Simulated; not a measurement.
Fe(fmdiPr)2 (C14H30FeN4): single points at one geometry.

```yaml
crystal:
  periodic: [false, false, false]
  atoms:
    - {symbol: Fe, position_ang: [0.031120, -0.102804, -0.045195]}
    - {symbol: N, position_ang: [0.809882, -0.039233, 1.835013]}
    - {symbol: C, position_ang: [0.567833, -0.036982, 3.261555]}
    - {symbol: C, position_ang: [-0.267959, 1.185656, 3.640606]}
    - {symbol: C, position_ang: [-0.128192, -1.336425, 3.670005]}
    - {symbol: C, position_ang: [2.023751, -0.045705, 1.306795]}
    - {symbol: N, position_ang: [2.067783, -0.090911, -0.020565]}
    - {symbol: C, position_ang: [3.324406, -0.068380, -0.755337]}
    - {symbol: C, position_ang: [4.126571, 1.209828, -0.492412]}
    - {symbol: C, position_ang: [4.157724, -1.327349, -0.497632]}
    - {symbol: H, position_ang: [1.541249, 0.022771, 3.794709]}
    - {symbol: H, position_ang: [-1.223511, 1.168130, 3.089532]}
    - {symbol: H, position_ang: [-0.489040, 1.205358, 4.719915]}
    - {symbol: H, position_ang: [0.257298, 2.115677, 3.372699]}
    - {symbol: H, position_ang: [-0.349440, -1.356776, 4.749366]}
    - {symbol: H, position_ang: [0.498100, -2.207952, 3.423393]}
    - {symbol: H, position_ang: [-1.077292, -1.437749, 3.116809]}
    - {symbol: H, position_ang: [2.933661, -0.011198, 1.945611]}
    - {symbol: H, position_ang: [3.044237, -0.068654, -1.824049]}
    - {symbol: H, position_ang: [5.012839, 1.264223, -1.145259]}
    - {symbol: H, position_ang: [4.479207, 1.251332, 0.552020]}
    - {symbol: H, position_ang: [3.504161, 2.099501, -0.676415]}
    - {symbol: H, position_ang: [4.495056, -1.369682, 0.551958]}
    - {symbol: H, position_ang: [5.053944, -1.351388, -1.138769]}
    - {symbol: H, position_ang: [3.561107, -2.230724, -0.698400]}
    - {symbol: N, position_ang: [-1.387698, 1.016280, -0.985757]}
    - {symbol: C, position_ang: [-1.858918, 2.332630, -1.357713]}
    - {symbol: C, position_ang: [-2.186850, 3.137138, -0.099955]}
    - {symbol: C, position_ang: [-0.803186, 3.038010, -2.210878]}
    - {symbol: C, position_ang: [-1.958988, -0.101204, -1.406618]}
    - {symbol: N, position_ang: [-1.370973, -1.224979, -1.011255]}
    - {symbol: C, position_ang: [-1.885052, -2.538356, -1.371282]}
    - {symbol: C, position_ang: [-3.325847, -2.751383, -0.897023]}
    - {symbol: C, position_ang: [-1.732864, -2.814804, -2.870130]}
    - {symbol: H, position_ang: [-2.786530, 2.229012, -1.961227]}
    - {symbol: H, position_ang: [-1.287262, 3.221325, 0.532982]}
    - {symbol: H, position_ang: [-2.532933, 4.153215, -0.349138]}
    - {symbol: H, position_ang: [-2.968178, 2.635013, 0.491565]}
    - {symbol: H, position_ang: [-1.120459, 4.055488, -2.491247]}
    - {symbol: H, position_ang: [-0.600836, 2.467352, -3.130692]}
    - {symbol: H, position_ang: [0.141632, 3.109857, -1.645922]}
    - {symbol: H, position_ang: [-2.868366, -0.080558, -2.046479]}
    - {symbol: H, position_ang: [-1.249505, -3.264578, -0.833246]}
    - {symbol: H, position_ang: [-3.650900, -3.789836, -1.071422]}
    - {symbol: H, position_ang: [-4.026049, -2.089901, -1.434465]}
    - {symbol: H, position_ang: [-3.412910, -2.535965, 0.179435]}
    - {symbol: H, position_ang: [-2.365511, -2.131548, -3.462064]}
    - {symbol: H, position_ang: [-2.028216, -3.847155, -3.119207]}
    - {symbol: H, position_ang: [-0.688108, -2.665617, -3.184184]}
basis:
  gaussian: {orbitals: def2-TZVP, fitting: {mean_field: def2-universal-jkfit}, initial_orbitals: start.molden}
magnetization: {spin_polarized: true, initial_magnetization: 4}
hamiltonian: {xc: pbe0, dispersion: d4}
scf: {omitted_lower_state_checks: [starts]}
output: {orbitals: {seedname: orbitals}}
```

The file start.molden holds the orbitals of an earlier run on this structure, at another level or in another basis.

```sh
$ dft run in.yaml --threads 2 --pin off --events-out ev --progress --plain --max-ram 32768MiB --backend cuda --devices 0, --max-vram 18GiB
```

Shortened log:

```
Functional definition: PBE0
2162 factors; integrals over basis functions are off by at most 4.0e-1 eV
mean field evaluation 1: about -55322.7426 eV, gradient 1.6e2 eV
mean field evaluation 2: about -55333.2204 eV, gradient 8.9e0 eV
mean field evaluation 4: about -55333.7102 eV, gradient 6.6e-1 eV
mean field evaluation 8: about -55333.7192 eV, gradient 2.8e-5 eV
mean field -55333.71919652 eV, -2033.4766739301 hartree, gradient 6.2e-6 eV, S^2 6.015088; 0 other end points of the search recorded, 0 dependent functions left out
reference -55333.71926759 eV, -2033.4766765418 hartree; 86, 82 occupied and 697, 701 virtual orbitals, 2162 factors
Total energy: -55334.98753050 eV, -2033.5232843443 hartree
Checks for a lower state left out: starts
```

It took 28 s on 2 threads of AMD EPYC 7R13 on a shared host and a share (18 GiB) of an NVIDIA H100 80GB HBM3, peak host memory 1.4 GiB.

The first input with `hamiltonian: {xc: r2scan, dispersion: d4}` (abridged; 25 s):

```
Functional definition: r2SCAN
mean field -55352.23952228 eV, -2034.1572833484 hartree, gradient 8.1e-6 eV, S^2 6.019243
Total energy: -55352.69334395 eV, -2034.1739609871 hartree
Checks for a lower state left out: starts
```

As the first input, with `hamiltonian: {xc: pbe, dispersion: d4}`, `output: {forces: true, orbitals: {seedname: orbitals}}` (abridged; 24 s):

```
Functional definition: PBE
mean field -55330.75262540 eV, -2033.3676544522 hartree, gradient 1.7e-5 eV, S^2 6.016427
Total energy: -55332.21103573 eV, -2033.4212500436 hartree
Atom 0 force    -0.014838    -0.009463    -0.021305 eV/Å
Atom 1 force    -0.095213    -0.034074    -0.176363 eV/Å
Atom 2 force     0.098795     0.013624     0.093339 eV/Å
Atom 3 force    -0.088742     0.115341     0.001322 eV/Å
Atom 4 force    -0.069683    -0.124949    -0.001730 eV/Å
Atom 5 force     0.282625     0.003273     0.198335 eV/Å
Atom 6 force    -0.201006     0.016690    -0.013829 eV/Å
Atom 7 force     0.009623    -0.000041    -0.169326 eV/Å
Atom 8 force     0.063123     0.119646     0.045914 eV/Å
Atom 9 force     0.068118    -0.118868     0.050447 eV/Å
Atom 10 force    -0.034373    -0.003619    -0.043665 eV/Å
Atom 11 force     0.053396     0.008551     0.045056 eV/Å
Atom 12 force     0.020642    -0.012829    -0.058518 eV/Å
Atom 13 force    -0.033043    -0.052561     0.021705 eV/Å
Atom 14 force     0.019246     0.017737    -0.058344 eV/Å
Atom 15 force    -0.036940     0.048557     0.023821 eV/Å
Atom 16 force     0.049759     0.001356     0.049904 eV/Å
Atom 17 force    -0.096642    -0.002690    -0.040826 eV/Å
Atom 18 force    -0.006496    -0.003658     0.068135 eV/Å
Atom 19 force    -0.051144    -0.014764     0.028248 eV/Å
Atom 20 force    -0.021342    -0.002312    -0.061080 eV/Å
Atom 21 force     0.039760    -0.050802     0.005990 eV/Å
Atom 22 force    -0.015535     0.001173    -0.062258 eV/Å
Atom 23 force    -0.052334     0.012865     0.028616 eV/Å
Atom 24 force     0.039320     0.050899     0.008262 eV/Å
Atom 25 force     0.164383    -0.082800     0.077472 eV/Å
Atom 26 force    -0.113074     0.026033    -0.067745 eV/Å
Atom 27 force    -0.010704     0.056845     0.133407 eV/Å
Atom 28 force     0.120289     0.038005    -0.070030 eV/Å
Atom 29 force    -0.272088     0.009394    -0.194170 eV/Å
Atom 30 force     0.141934     0.092577     0.129979 eV/Å
Atom 31 force     0.066148    -0.150593     0.050134 eV/Å
Atom 32 force    -0.135402     0.006558     0.045063 eV/Å
Atom 33 force     0.011961     0.002987    -0.149229 eV/Å
Atom 34 force     0.044961    -0.016561     0.028178 eV/Å
Atom 35 force    -0.059199     0.004802    -0.032938 eV/Å
Atom 36 force     0.019932    -0.061171     0.000974 eV/Å
Atom 37 force     0.042385     0.036267    -0.033993 eV/Å
Atom 38 force     0.002261    -0.060032     0.025624 eV/Å
Atom 39 force    -0.014181     0.041134     0.048534 eV/Å
Atom 40 force    -0.054458     0.013182    -0.038579 eV/Å
Atom 41 force     0.079917     0.014336     0.058769 eV/Å
Atom 42 force    -0.023671     0.060006    -0.025722 eV/Å
Atom 43 force     0.030568     0.051741     0.004918 eV/Å
Atom 44 force     0.040212    -0.038630     0.032258 eV/Å
Atom 45 force     0.003074    -0.019070    -0.062541 eV/Å
Atom 46 force     0.034443    -0.044157     0.033904 eV/Å
Atom 47 force     0.014387     0.053468     0.027303 eV/Å
Atom 48 force    -0.061154    -0.013402     0.016578 eV/Å
Dipole moment:     0.019435    -0.019233    -0.024044 e Å
Checks for a lower state left out: starts
```

Geometry: r2SCAN-D4/def2-SVP.

Single mean-field runs in def2-TZVP are fitted with def2-universal-jkfit.
